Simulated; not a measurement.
All-electron atom: Kr2.75+ in [Ar] 3d10 4s2 4p(up 2.25, down 1) (fractional occupations, a model configuration).

All-electron calculation, scalar-relativistic Kohn-Sham, LDA (Slater exchange, Perdew-Wang correlation), spin-polarised, spherical densities, finite nucleus; Fermi nuclear charge, rms radius 4.1884 fm. Program: a radial shooting solver on a logarithmic mesh with Libxc functionals.

Energy parts (eV):
| part | energy |
|---|---|
| total | -75767.030 |
| kinetic | 77476.536 |
| electron-nucleus | -181658.747 |
| Hartree | 30915.360 |
| exchange-correlation | -2500.179 |

Orbitals (lengths in bohr, moments of r in powers of bohr; r(max) is where P^2 peaks):
orbital	occ.	eigenvalue (eV)	r(max)	<r^4>
1s up	1	-14172.91	0.02712	0.00001392
1s down	1	-14172.79	0.02712	0.00001392
2s up	1	-1898.791	0.1545	0.002737
2s down	1	-1898.706	0.1545	0.002737
2p up	3	-1684.804	0.1234	0.001975
2p down	3	-1684.685	0.1234	0.001975
3s up	1	-299.6840	0.4674	0.1666
3s down	1	-299.5177	0.4674	0.1663
3p up	3	-231.5263	0.4632	0.1976
3p down	3	-231.3387	0.4632	0.1968
3d up	5	-118.2738	0.4097	0.3026
3d down	5	-118.0455	0.4096	0.2988
4s up	1	-56.5496	1.301	9.091
4s down	1	-55.3277	1.298	9.186
4p up	2.25	-40.9145	1.454	15.91
4p down	1	-39.7216	1.453	16.40

The highest occupied level is 4p down at -39.722 eV. Spin moment in Bohr magnetons: 1.25.

Cost: the calculation behind this took 0.2 s of wall time on one thread (processor not recorded).
